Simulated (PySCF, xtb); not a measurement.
C₄H₇BO₂, SMILES C=C=COB(C)O.

GFN2-xTB (xtb) at its own geometry gives an orbital gap of 4.75 eV and a dipole moment of 1.44 D.

The structure is a stationary point at B3LYP-D3(BJ)/def2-SVP. The structure was generated by enumeration, and PubChem lists no compound with its InChIKey, so it may never have been made. One conformer was computed; it need not be the lowest.

Task: What does PBE/def2-TZVP in PySCF give? (An estimate is asked for; the answer gives what the named calculation found.)

Result: gap 4.51 eV (levels -5.57 and -1.06 eV), dipole 1.67 D.
